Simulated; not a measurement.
Born–Oppenheimer molecular dynamics of C₂H₈ClIn (12 atoms, charge 0, multiplicity 1). It starts at the highest image of a converged band. Of that band: Neighbouring images differ by up to 1.8 eV, so the band resolves the path poorly. A vibrational analysis at the climbing image gives one clearly imaginary mode, 1793i cm⁻¹: a first-order saddle point.

Computed with RKS BHLYP-D4/def2-SVP.

```
ensemble                      : NVE (velocity Verlet)
time step                     : 0.5 fs
steps asked                   : 200
starting velocities drawn for : 300 K
seed                          : 2721
```

First frame:

```xyz
12
Properties=species:S:1:pos:R:3
In 0.023 -0.256 -0.043
C -0.014 -0.118 2.351
H -0.441 -0.815 3.083
H 1.027 0.059 2.634
H -0.595 0.805 2.436
C 1.940 -0.154 -0.987
H 2.551 -0.997 -0.663
H 1.811 -0.185 -2.068
H 2.427 0.781 -0.706
Cl -1.988 0.739 -0.757
H -0.479 -2.018 0.685
H -0.332 -1.309 1.469
```

(1) What does the run give?

(2) What happens to the structure?

(3) How do temperature and energy run in time?

## Answers

(1) The run went to its last step.

```yaml
steps_done: 200
time_covered: 100 fs
mean_temperature_over_the_second_half: 1433 K
spread_of_the_potential_energy_over_the_second_half: 7.4 meV per atom
mean_potential_energy_of_the_second_half_above_the_start: -122.0 meV per atom
```

The conserved energy stayed within 0.43 meV per atom of its start (net change -0.059 meV per atom), so the integration is sound. The kinetic energy rose, since the run started high on the potential surface and went downhill. It ends in pieces (C2H6ClIn + H2), so much of that is their flight and rotation, not heat. A run of 0.1 ps of so small a system gives no equilibrium averages. The orbitals stay closed-shell, which can raise the energy where a bond breaks towards radicals; this wasn't checked here.

(2) Between its relaxed ends the band would form In1–H11, C2–H12 and break In1–C2, H11–H12. These pairs go: In1–H11 1.97 → 10.71 Å, C2–H12 1.52 → 11.70 Å, In1–C2 2.40 → 2.11 Å, H11–H12 1.07 → 0.75 Å. In the last frame they stand as before the step (other bonds may differ from the relaxed reactants and products). Also parted: In1–H12 1.88 → 11.43 Å. It ends as C2H6ClIn + H2. Pairs count as bonded within 1.25 times the sum of covalent radii (0.12 Å more for H–H). The details hang on the random start.

(3) 
```
time (fs)  T (K)  potential energy less start (eV)  conserved less start (meV/atom)
        0    300                             0.000                             0.00
        3    142                             0.207                             0.26
        6    146                             0.202                             0.16
        9    226                             0.098                             0.19
       12    452                            -0.194                             0.26
       15    825                            -0.679                             0.04
       18   1066                            -0.989                             0.11
       21   1333                            -1.336                            -0.07
       24   1319                            -1.315                             0.21
       27   1336                            -1.337                             0.22
       30   1381                            -1.397                            -0.03
       33   1364                            -1.375                             0.02
       36   1402                            -1.425                             0.01
       39   1333                            -1.332                             0.31
       42   1382                            -1.397                             0.17
       45   1353                            -1.361                            -0.01
       48   1331                            -1.333                            -0.02
       51   1369                            -1.381                             0.07
       54   1383                            -1.396                             0.27
       57   1428                            -1.457                             0.16
       60   1433                            -1.465                             0.04
       63   1539                            -1.602                            -0.07
       66   1571                            -1.642                             0.02
       69   1429                            -1.456                             0.26
       72   1358                            -1.366                             0.20
       75   1355                            -1.363                             0.06
       78   1438                            -1.472                            -0.10
       81   1358                            -1.366                             0.08
       84   1332                            -1.332                             0.21
       87   1418                            -1.443                             0.20
       90   1472                            -1.514                             0.07
       93   1511                            -1.566                            -0.06
       96   1479                            -1.523                             0.07
       99   1477                            -1.520                             0.12
```

The run took 6.3 min on 4 threads of Arm Neoverse V1, on a shared host, peak memory 0.28 GiB.
